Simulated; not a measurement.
Gas-phase electronic energies from the program, PBE0-D4/def2-TZVP geometries. CBS: MP2 limit from def2 TZ/QZ plus the TZ coupled-cluster correction, frozen cores. This one scheme is used for every species. DFT in def2-TZVPP. B3LYP here is the variant with VWN-RPA as its local correlation; programs differ in this. def2 core potentials past Kr. For Te outer-core shells are correlated without core-valence functions, which leaves a few kJ/mol of doubt a bond. Each species was taken in one conformer, which may not be the lowest.

`C[SiH](N)[TeH]` + H₂ → `C[SiH2][TeH]` + NH₃  (hydrogenolysis of the Si–N bond)

| level | ΔE (kJ/mol) | difference from CCSD(T)/CBS |
| --- | --- | --- |
| PBE-D4 | 29.1 | -3.5 |
| r2SCAN-D4 | 34.2 | 1.6 |
| PBE0-D4 | 28.3 | -4.3 |
| B3LYP-D4 | 32.6 | 0.0 |
| ωB97X-V | 30.1 | -2.5 |
| B2PLYP | 28.3 | -4.3 |
| PBE | 22.9 | -9.7 |
| r2SCAN | 32.5 | -0.1 |
| PBE0 | 22.8 | -9.8 |
| HF/def2-TZVPP | 17.0 | -15.6 |
| MP2/def2-TZVPP | 37.3 | 4.7 |
| SCS-MP2/def2-TZVPP | 31.9 | -0.7 |
| CCSD/def2-TZVPP | 26.2 | -6.4 |
| HF/def2-QZVPP | 17.4 | -15.2 |
| SCS-MP2/def2-QZVPP | 34.0 | 1.4 |
| HF/CBS(def2) | 17.5 | -15.1 |
| CCSD(T)/CBS | 32.6 | 0 |

Largest T1 diagnostic among the species: 0.010.

The D4 term adds +10.1 kJ/mol with B3LYP and +5.4 kJ/mol with PBE0; it sums over pairs of atoms, weighted by their polarisabilities, and B3LYP, whose exchange is more repulsive, gets the larger term. In def2-TZVPP, CCSD(T) changes the Hartree–Fock value by +12.2 kJ/mol (the triples alone add +3.0 kJ/mol) and MP2 changes it by +20.3 kJ/mol.

CCSD(T)/CBS has its own doubt, a few kJ/mol and more with outer-core shells, so smaller differences from it don't rank the levels.

Wall-clock times of runs on species here (2 to 11 atoms): PBE0-D4/def2-TZVPP single point (4 runs), 0.05 to 3.3 s each on 2 to 4 threads; r2SCAN-D4/def2-TZVPP single point (4 runs), 0.2 to 5.5 s each on 2 to 4 threads; PBE0-D4/def2-TZVP vibrational analysis (3 runs), 0.15 s to 2.1 min each on 2 threads; CCSD(T)/def2-TZVPP single point (4 runs), 0.1 s to 2.7 min each on 2 to 4 threads. They ran on AMD EPYC 7R13 or Arm Neoverse V2 (where recorded). Some hosts were shared, and the program was a development build.
